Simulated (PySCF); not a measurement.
Vertical excitation energies

Au(CO)(vinyl), C3H3AuO (singlet state).
Bonds: Au1–C2, Au1–C4, C2–O3, C4–C5. Hydrogens: H6 on C4; H7, H8 on C5.

Method: TDDFT CAM-B3LYP/def2-SVPD, vertical, gas phase, core orbitals frozen in the response, def2 core potentials past Kr in PySCF 2.14.0, density-fitted response routines. Isolated species at its PBE0-D3(BJ)/def2-SVP geometry, gas phase. Spin–orbit coupling is left out.

List the vertical singlet excitations with oscillator strengths and describe the spectrum.

```csv
state,E (eV),E (hartree),f,symmetry,"main configurations (H = HOMO, L = LUMO)"
S1,4.41,0.1620,0.027,A″,H-1→L (94%)
S2,4.50,0.1654,0.028,A′,H-1→L+1 (92%)
S3,4.71,0.1732,0.0002,–,H→L+1 (93%)
S4,4.99,0.1834,0.181,A′,H→L (92%)
S5,5.74,0.2110,0.0004,–,"H-4→L (47%), H-3→L+1 (42%), H-2→L (10%)"
S6,5.74,0.2111,0.0004,–,"H-3→L (48%), H-4→L+1 (44%)"
S7,5.90,0.2169,0.015,A″,"H-3→L+1 (48%), H-2→L (26%), H-4→L (15%)"
S8,5.91,0.2170,0.0066,A′,"H-3→L (50%), H-4→L+1 (39%), H-2→L+1 (9%)"
S9,5.98,0.2198,0.0000,–,"H-2→L (34%), H-4→L (32%), H-5→L (15%)"
S10,6.13,0.2254,0.0001,–,"H-5→L (74%), H-1→L+2 (10%)"
```

Triplets (Tamm–Dancoff): T1 3.78 eV, H→L (62%), H→L+2 (22%), H→L+6 (12%); T2 4.05 eV, H-1→L (92%); T3 4.16 eV, H-1→L+1 (91%); T4 4.65 eV, H→L+1 (92%).

The lowest singlet comes at 281 nm (425 kJ/mol) in the ultraviolet; it is weak; its leading configuration is HOMO-1→LUMO (94%). The strongest level in the table is S4 at 4.99 eV (248 nm, f = 0.181). S5/S6 and S7/S8 lie within about 0.01 eV of each other in each set. For S1 the Löwdin share of gold is 37% in HOMO-1 and 25% in LUMO; for S4 the Löwdin share of gold is 9% in HOMO and 25% in LUMO. The listed states span 1.72 eV, and the widest gap between neighbours is 0.75 eV (S4 to S5). Weighted by f, the mean energy of these states is 4.95 eV. No computed singlet lies in the visible range (380 to 750 nm); the lowest, at 281 nm, stands 1.15 eV above its violet end (3.26 eV). The vertical ionisation energy (ΔSCF) is 9.26 eV, 3.12 eV above S10. Symmetry labels in Cs follow from the direction of the transition dipole and are given only for states with f of 0.002 or more. Singlets were solved by full linear response, triplets in the Tamm–Dancoff approximation.

Time and hardware: the TDDFT CAM-B3LYP/def2-SVPD run behind this (8 atoms in its input) needed 55 s on one thread (processor not recorded).
